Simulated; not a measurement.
Values are calculated unless marked as measured or tabulated.
Task: Level of theory: non-relativistic Kohn-Sham, LB94 model potential, spin-polarised, spherical densities, point nucleus; open shells are filled with parallel spins first (spin-orbit coupling, left out, can overturn this in heavy ions) (a radial shooting solver on a logarithmic mesh with Libxc functionals). Response by self-consistent Sternheimer equations with the Hartree and adiabatic LDA kernel. Estimate the static dipole polarisabilities of Rb4+ ([Ar] 3d10 4s2 4p3) and Rb3+ ([Ar] 3d10 4s2 4p4) and the C6 coefficients of the three pairs.

Result: alpha = 3.949 and 5.049 bohr^3; C6 = 13.17 (Rb4+-Rb4+), 16.48 (Rb4+-Rb3+), 20.63 (Rb3+-Rb3+) hartree bohr^6.

Of two timed runs behind this, the shorter needed 0.61 s of wall time and the longer 0.66 s, on one thread (processor not recorded).
